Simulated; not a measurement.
Input:

Input:
```yaml
crystal:
  periodic: [false, false, false]
  atoms:
    - {symbol: C, position_ang: [2.07542733, 0.84938906, -0.02470499]}
    - {symbol: C, position_ang: [1.17813640, -0.33510109, -0.13244429]}
    - {symbol: C, position_ang: [-0.10918838, -0.03168648, -0.84696193]}
    - {symbol: C, position_ang: [-1.34040597, -0.05003086, -0.34138021]}
    - {symbol: C, position_ang: [-1.75266528, -0.38767215, 1.05764487]}
    - {symbol: H, position_ang: [1.65950491, 1.84162803, 0.08313920]}
    - {symbol: H, position_ang: [3.14696199, 0.72976133, 0.05886137]}
    - {symbol: H, position_ang: [0.96984275, -0.74117639, 0.86727997]}
    - {symbol: H, position_ang: [1.70391315, -1.13911239, -0.66139824]}
    - {symbol: H, position_ang: [0.00678815, 0.25253439, -1.88867149]}
    - {symbol: H, position_ang: [-2.15632028, 0.20959993, -1.01024475]}
    - {symbol: H, position_ang: [-0.90773383, -0.61346549, 1.70633043]}
    - {symbol: H, position_ang: [-2.30673478, 0.44222849, 1.50569983]}
    - {symbol: H, position_ang: [-2.42404669, -1.25138892, 1.06608309]}
basis:
  gaussian:
    orbitals: def2-TZVPD
hamiltonian:
  xc: {name: BLYP}
magnetization: {spin_polarized: true, initial_magnetization: 1}
output: {forces: true}
```

### Question
Which total energy does the run end on?

### Answer
-195.82306 Eh (BLYP/def2-TZVPD). The basis has 266 functions.

It need not be the lowest isomer of its formula.
